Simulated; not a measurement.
Start from `O=C([SiH3])S` and change one atom or group to get `[CH3][AlH][C](=O)S`.

PBE0-D4/def2-TZVP geometries, multiplicity 1. Each molecule was computed in one conformer, which needn't be the lowest.

```csv
property,`O=C([SiH3])S`
LUMO energy (PBE0/def2-TZVPP) / eV,-1.52
HOMO energy (B3LYP/def2-TZVPP) / eV,-7.15
size of the dipole moment (B3LYP/def2-TZVPP) / D,1.47
HOMO energy (PBE/def2-TZVPP) / eV,-6.01
HOMO–LUMO gap (B3LYP/def2-TZVPP) / eV,5.42
HOMO–LUMO gap (PBE0/def2-TZVPP) / eV,5.85
```

**Question.** Give the same properties after the change, and the shifts. (Best estimate.)

**Answer.** Computed: 
```tsv
property	`[CH3][AlH][C](=O)S`	shift
LUMO energy (PBE0/def2-TZVPP) / eV	-2.25	-0.73
HOMO energy (B3LYP/def2-TZVPP) / eV	-6.50	0.65
size of the dipole moment (B3LYP/def2-TZVPP) / D	3.64	2.17
HOMO energy (PBE/def2-TZVPP) / eV	-5.41	0.60
HOMO–LUMO gap (B3LYP/def2-TZVPP) / eV	4.03	-1.39
HOMO–LUMO gap (PBE0/def2-TZVPP) / eV	4.45	-1.40
```

With PBE0 the HOMO rises by 0.68 eV and the LUMO falls by 0.73 eV, so the gap narrows by about 1.41 eV. PBE moves the HOMO by 0.60 eV and ωB97M-V by 0.71 eV. Dipoles are sizes alone; their direction can turn.

B3LYP here is the variant with VWN-RPA as its local correlation; programs differ in this.

Positive LUMOs are unbound, so they and the gaps depend on the basis.

Wall-clock times of runs on species here (8 to 10 atoms): PBE0-D4/def2-TZVPP single point (2 runs), 3.1 to 3.4 s each on 2 to 4 threads; B97M-V/def2-TZVPP single point, 13 s on 2 threads; PBE0-D4/def2-TZVP relaxation (2 runs), 25 to 93 s each on 2 to 4 threads; PBE0-D4/def2-TZVP vibrational analysis, 2 min on 2 threads. The processor was Arm Neoverse V1. The hosts were shared, so the times are rough. The program was a development build.
